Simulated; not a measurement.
Born–Oppenheimer molecular dynamics of CH$_{5}$F$_{3}$Si (10 atoms, charge 0, multiplicity 1). It starts at the highest image of a converged band. Of that band: Neighbouring images differ by up to 3.2 eV, so the band resolves the path poorly. A vibrational analysis at the climbing image gives one clearly imaginary mode, 1944i cm⁻¹: a first-order saddle point.

Theory: UKS LDA/STO-3G.

```
ensemble                      : NVE (velocity Verlet)
time step                     : 0.5 fs
steps asked                   : 200
starting velocities drawn for : 100 K
seed                          : 11658
```

First frame:

```xyz
10
Properties=species:S:1:pos:R:3
Si -0.647 0.544 0.604
C 0.550 -0.573 -0.840
F -1.486 -0.428 1.621
F -1.822 0.784 -0.511
F -0.157 2.099 0.765
H 0.852 -0.284 0.486
H 0.758 0.104 1.485
H 1.529 -1.097 -0.860
H -0.190 -1.335 -1.119
H 0.613 0.185 -1.632
```

Q: What does the run give?

A: The run went to its last step.

```yaml
steps_done: 200
time_covered: 100 fs
mean_temperature_over_the_second_half: 3244 K
spread_of_the_potential_energy_over_the_second_half: 24.0 meV per atom
mean_potential_energy_of_the_second_half_above_the_start: -325.2 meV per atom
```

The conserved energy stayed within 0.44 meV per atom of its start (net change -0.18 meV per atom), so the integration is sound. The system heated up, since it started high on the potential surface and ran downhill. A run of 0.1 ps of so small a system gives no equilibrium averages. The orbitals stay closed-shell, which can raise the energy where a bond breaks towards radicals; this wasn't checked here. Limits of this set-up: minimal basis.

Q: What happens to the structure?

A: The step under study would form Si1–H7, C2–H6 and break Si1–C2, H6–H7. These pairs go: Si1–H7 1.72 → 1.48 Å, C2–H6 1.39 → 1.14 Å, Si1–C2 2.18 → 6.44 Å, H6–H7 1.08 → 6.19 Å. In the last frame they stand as after the step (other bonds may differ from the relaxed reactants and products). Also parted: Si1–H6 1.72 → 5.98 Å. It ends as CH4 + F3HSi. Pairs count as bonded within 1.25 times the sum of covalent radii (0.12 Å more for H–H). The details hang on the random start.

Q: How do temperature and energy run in time?

A: 
| time (fs) | T (K) | potential energy less start (eV) | conserved less start (meV/atom) |
| --- | --- | --- | --- |
| 0.0 | 100 | 0.000 | 0.00 |
| 3.0 | 78 | 0.023 | 0.06 |
| 6.0 | 181 | -0.082 | 0.10 |
| 9.0 | 613 | -0.532 | -0.21 |
| 12.0 | 902 | -0.829 | -0.04 |
| 15.0 | 1354 | -1.297 | -0.02 |
| 18.0 | 1900 | -1.863 | -0.18 |
| 21.0 | 2164 | -2.133 | 0.13 |
| 24.0 | 2609 | -2.596 | -0.16 |
| 27.0 | 2799 | -2.791 | -0.02 |
| 30.0 | 3099 | -3.103 | -0.16 |
| 33.0 | 3026 | -3.027 | -0.16 |
| 36.0 | 2769 | -2.759 | 0.00 |
| 39.0 | 2799 | -2.794 | -0.26 |
| 42.0 | 2652 | -2.639 | -0.02 |
| 45.0 | 2847 | -2.843 | -0.19 |
| 48.0 | 2759 | -2.750 | 0.04 |
| 51.0 | 3219 | -3.228 | -0.21 |
| 54.0 | 3402 | -3.415 | -0.06 |
| 57.0 | 3351 | -3.364 | -0.14 |
| 60.0 | 3175 | -3.180 | -0.04 |
| 63.0 | 3058 | -3.058 | 0.11 |
| 66.0 | 3224 | -3.234 | -0.32 |
| 69.0 | 2986 | -2.982 | 0.24 |
| 72.0 | 3524 | -3.543 | -0.31 |
| 75.0 | 3613 | -3.636 | -0.26 |
| 78.0 | 3466 | -3.480 | 0.11 |
| 81.0 | 3686 | -3.712 | -0.44 |
| 84.0 | 3211 | -3.217 | 0.04 |
| 87.0 | 2913 | -2.909 | -0.02 |
| 90.0 | 2843 | -2.838 | -0.08 |
| 93.0 | 3090 | -3.091 | 0.05 |
| 96.0 | 3339 | -3.352 | -0.27 |
| 99.0 | 3021 | -3.021 | -0.05 |

The run took 2.6 min on 1 CPU thread of a shared host.
